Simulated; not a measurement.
The numbers below are computed, except where a source is named.
Question: All-electron atom: U2+ in [Rn] 5f4. Level of theory: Dirac Kohn-Sham, PBE, spin-unpolarised, spherical densities, point nucleus; open shells fill j = l - 1/2 first (a radial shooting solver on a logarithmic mesh with Libxc functionals). Some entries of the table are withheld. Estimate them.

orbital,occ.,eigenvalue (Ry),<r^2> (bohr^2),r(max) (bohr)
1s1/2,2,-8514.371,0.0002613,0.008110
2s1/2,2,-1590.541,0.003852,0.04851
2p1/2,2,-1533.279,0.002656,(1)
2p3/2,4,-1251.786,0.003822,(2)
3s1/2,2,-401.8976,0.02492,0.1369
3p1/2,2,-375.9705,0.02240,0.1268
3p3/2,4,-311.1076,0.02853,0.1446
3d3/2,4,-270.2430,0.02141,0.1112
3d5/2,6,-257.0919,0.02304,0.1159
4s1/2,2,-102.8375,0.1157,0.3049
4p1/2,2,-91.17413,0.1155,0.3009
4p3/2,4,-74.26650,0.1430,0.3354
4d3/2,4,-55.74792,0.1425,0.3232
4d5/2,6,-52.64055,0.1513,0.3331
4f5/2,6,-28.30828,0.1453,0.2835
4f7/2,8,-27.49902,0.1497,0.2878
5s1/2,2,-23.29498,0.4989,0.6342
5p1/2,2,-18.78029,0.5433,0.6530
5p3/2,4,-14.79355,0.6744,0.7250
5d3/2,4,-8.21459,0.8624,0.7848
5d5/2,6,-7.62694,0.9203,0.8086
6s1/2,2,-4.23502,(3),1.360
6p1/2,2,-2.96015,3.143,1.491
6p3/2,4,-2.33547,4.107,1.691
5f5/2,4,(4),2.956,(5)
5f7/2,0,(6),3.187,(7)

Answer: 
(1) 2p1/2 r(max) (bohr): 0.03464
(2) 2p3/2 r(max) (bohr): 0.04357
(3) 6s1/2 <r^2> (bohr^2): 2.479
(4) 5f5/2 eigenvalue (Ry): -0.98760
(5) 5f5/2 r(max) (bohr): 1.070
(6) 5f7/2 eigenvalue (Ry): -0.93158
(7) 5f7/2 r(max) (bohr): 1.094

Cost: the run behind this took 0.21 s of wall time on one thread of Arm Neoverse V2. The host was shared with other jobs.
